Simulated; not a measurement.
The first iterations of a band of ClH + F2GeH2 (7 atoms, charge 0, multiplicity 1).

Method: RKS PBE-D4/def2-SVPD.

```json
{
  "movable images": "9",
  "climbing image": "yes",
  "spring": "5.0 eV/Å²",
  "optimiser": "quadratic models (default)",
  "start path": "through a guess of the saddle point",
  "force threshold": "0.05 eV/Å",
  "iteration limit": "60",
  "end points": "relaxed"
}
```

Image 0:

```xyz
7
Properties=species:S:1:pos:R:3
Ge 0.317 -0.200 0.025
H 0.877 -0.464 1.432
F 1.646 0.348 -0.995
F -0.725 1.247 0.148
H -0.479 -1.255 -0.760
Cl -2.775 -0.247 1.925
H -2.169 0.688 1.228
```

Image 10:

```xyz
7
Properties=species:S:1:pos:R:3
Ge -0.701 0.399 -0.366
H 0.539 -1.106 2.214
F 0.853 0.963 0.217
F -0.945 1.238 -1.886
H -0.677 -1.117 -0.595
Cl -2.214 1.078 1.000
H -0.164 -1.340 2.416
```

| iteration | highest image above the first end (eV) | largest band force component (eV/Å) |
| --- | --- | --- |
| 1 | 3.297 | 8.900 |
| 2 | 1.867 | 3.637 |
| 3 | 1.540 | 1.843 |
| 4 | 2.078 | 10.375 |
| 5 | 1.473 | 5.369 |

Question: Does the band converge within its limit, and where does its top end?

Answer: The run converged. It ended after 16 iterations with the highest image 1.497 eV above the first end. A vibrational analysis at the climbing image gives one clearly imaginary mode, 869i cm⁻¹: a first-order saddle point. The orbitals stay closed-shell, which can raise the energy where a bond breaks towards radicals; this wasn't checked here.

Run time: 2.2 min on 4 threads of Intel(R) Xeon(R) Platinum 8488C (Sapphire Rapids), with other jobs on the host, peak memory 0.22 GiB.
